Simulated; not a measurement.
Basis sets compared for Cu(PH3)(CN) (CH3CuNP). Total charge 0; singlet. Geometry PBE-D4/def2-SVP. The program on 4 threads of Arm Neoverse V1 on a shared host; times are rough, and most runs start from earlier orbitals.

Cartesian coordinates in Å:
```
Cu 0.8110 0.0468 -0.2663
P -1.2652 -0.0770 0.4224
H -2.0964 1.0860 0.3620
H -1.5386 -0.4430 1.7783
H -2.1632 -0.9924 -0.2123
C 2.5688 0.1540 -0.8546
N 3.6836 0.2256 -1.2295
```

Binding counts from free atoms (Cu doublet, P quartet, H doublet, C triplet, N quartet) in the same basis, without a counterpoise term.

| level | functions | energy (Eh) | HOMO (eV) | LUMO (eV) | binding per atom (eV) | wall time |
| --- | --- | --- | --- | --- | --- | --- |
| PBE-D4/def2-SVP | 92 | -2075.6083 | -5.96 | -1.80 | 3.62 | 0.9 s |
| PBE-D4/def2-TZVP | 162 | -2076.0930 | -6.36 | -2.27 | 3.57 | 1.6 s |
| r2SCAN-D4/def2-TZVP | 162 | -2076.5102 | -6.48 | -2.08 | 3.46 | 3.5 s |
| PBE0-D4/def2-SVP | 92 | -2075.6393 | -7.44 | -0.92 | 3.45 | 1.3 s |
| PBE0-D4/def2-TZVP (with forces) | 162 | -2076.1115 | -7.78 | -1.40 | 3.42 | 4.2 s |

**Question.** Estimate the rows for PBE-D4/def2-TZVPD, r2SCAN-D4/def2-TZVPD, PBE0-D4/def2-TZVPD.

**Answer.** 
```tsv
level	functions	energy (Eh)	HOMO (eV)	LUMO (eV)	binding per atom (eV)	wall time
PBE-D4/def2-TZVPD	192	-2076.0947	-6.39	-2.40	3.58	2.2 s
r2SCAN-D4/def2-TZVPD	192	-2076.5114	-6.50	-2.19	3.47	4.9 s
PBE0-D4/def2-TZVPD	192	-2076.1128	-7.81	-1.57	3.42	4 s
```
